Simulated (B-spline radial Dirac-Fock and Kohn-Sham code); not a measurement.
Atomic hassium: differential elastic cross section for electrons at 1 keV

The computed values come from a radial B-spline solver: relativistic (Dirac) partial waves in the static field of the Dirac-Fock atom with Furness-McCarthy exchange, without polarisation or absorption potentials.

```csv
θ (°),dσ/dΩ (a₀²/sr),Sherman function
0,170,0.000
1,165,0.000
2,150,0.000
3,130,0.000
5,85.3,0.001
7,49.6,0.001
10,20.8,0.005
15,6.41,0.014
20,3.03,0.012
25,1.69,-0.014
30,0.934,-0.064
40,0.370,-0.077
50,0.433,0.140
60,0.320,0.245
70,0.0489,0.325
80,0.0931,-0.406
90,0.337,-0.088
100,0.300,0.011
110,0.0547,0.059
120,0.0690,-0.412
130,0.301,-0.160
140,0.274,-0.124
150,0.0249,-0.253
160,0.162,0.055
170,0.795,0.010
180,1.18,0.000
```

The total elastic cross section is 11.6 a₀², the first transport cross section 2.82 a₀² and the second, weighted with (3/2) sin²θ, 3.14 a₀². The mean deflection is ⟨1 − cos θ⟩ = 0.243, and 12 % of the collisions scatter beyond 90°.

On this grid of angles the cross section has minima near 40°, 70°, 110°, 150°, from interference among the few low partial waves with large phase shifts.
